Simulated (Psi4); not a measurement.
C4H14Al2O2, singlet, at a GFN2-xTB geometry (such geometries of metal compounds can be far from the true shape). Base run: HF/STO-3G (Psi4).

Here is a job for Psi4.
```
memory 2 GB

molecule {
0 1
Al    1.39945989    0.03024722   -0.00093552
Al   -1.39945989   -0.03024722    0.00093552
O    -0.02594587    1.20046310    0.00049791
H    -0.04655351    2.15390639   -0.00009484
C     2.32675737    0.04789795    1.76131640
H     2.99709786   -0.81021845    1.85383065
H     1.68453308    0.03902273    2.64616284
H     2.96914623    0.92740210    1.85077888
C     2.32429823    0.05262761   -1.76442556
H     3.00396762   -0.79830224   -1.85477182
H     2.95681205    0.93890324   -1.85781076
H     1.68110833    0.03372054   -2.64841273
O     0.02594587   -1.20046310   -0.00049791
H     0.04655351   -2.15390639    0.00009484
C    -2.32429823   -0.05262761    1.76442556
H    -2.95681205   -0.93890324    1.85781076
H    -3.00396762    0.79830224    1.85477182
H    -1.68110833   -0.03372054    2.64841273
C    -2.32675737   -0.04789795   -1.76131640
H    -2.96914623   -0.92740210   -1.85077888
H    -1.68453308   -0.03902273   -2.64616284
H    -2.99709786    0.81021845   -1.85383065
}

set {
  basis sto-3g
  stability_analysis check
  scf_type pk
}

energy('scf')
print_variables()
```

The bond that is stretched is that between atoms 8 and 5. A test that says stable can miss a lower solution.

The base run was repeated with changes; each row names its change, and settings that it needs were set with it.

| change | ΔE vs base (eV) | <S^2> |
|---|---|---|
| base | 0.00 | 0.000 |
| stability_analysis = follow; reference = uhf | 0.00 | 0.000 |
| bond × 1.25 | 1.20 | 0.000 |
| stability_analysis = follow; reference = uhf; bond × 1.25 | 1.20 | 0.000 |
| bond × 1.5 | 3.32 | 0.000 |
| stability_analysis = follow; reference = uhf; bond × 1.5 | 3.26 | 0.204 |
| bond × 1.8 | 5.91 | 0.000 |
| stability_analysis = follow; reference = uhf; bond × 1.8 | 4.48 | 0.752 |
| bond × 2.2 | 8.67 | 0.000 |
| stability_analysis = follow; reference = uhf; bond × 2.2 | 4.91 | 0.956 |
| bond × 3.0 | 11.64 | 0.000 |
| stability_analysis = follow; reference = uhf; bond × 3.0 | 5.03 | 1.009 |

Psi4 reported an instability in these rows: stability_analysis = follow; reference = uhf; bond × 1.5; stability_analysis = follow; reference = uhf; bond × 1.8; stability_analysis = follow; reference = uhf; bond × 2.2; stability_analysis = follow; reference = uhf; bond × 3.0 (restricted rows aren't judged here).

Where a bond breaks into two radicals, a solution with restricted orbitals usually stops being the lowest and lies too high; an unrestricted one lies lower at the price of spin contamination, which <S^2> shows.
